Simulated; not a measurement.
The numbers below are computed, except where a source is named.
Ni II, configuration [Ar] 3d9. Code: a radial shooting solver on a logarithmic mesh with Libxc functionals. Model: non-relativistic Kohn-Sham, SOGGA, spin-polarised, spherical densities, point nucleus; open shells are filled with parallel spins first.

Unscreened Slater integrals over Kohn-Sham orbitals (eV). They are taken over the spin-up orbitals.

| integral | value |
|---|---|
| F0(3d,3d) | 24.465 |
| F2(3d,3d) | 10.877 |
| F4(3d,3d) | 6.6879 |
| F0(3d,3p) | 27.366 |
| F2(3d,3p) | 12.569 |
| G1(3d,3p) | 15.548 |
| G3(3d,3p) | 9.3373 |
| F0(3d,3s) | 27.875 |
| G2(3d,3s) | 11.666 |
| F0(3p,3p) | 31.186 |
| F2(3p,3p) | 15.530 |
| F0(3p,3s) | 31.824 |
| G1(3p,3s) | 21.030 |
| F0(3s,3s) | 32.520 |

Derived for the open shells (J is the average intra-shell exchange parameter used in DFT+U). 3d: Racah B = F2/49 - 5 F4/441 = 0.1462 eV, C = 35 F4/441 = 0.5308 eV, C/B = 3.63, F4/F2 = 0.615, J = (F2 + F4)/14 = 1.255 eV.

Timing: the run behind this needed 0.12 s on one thread (processor not recorded).
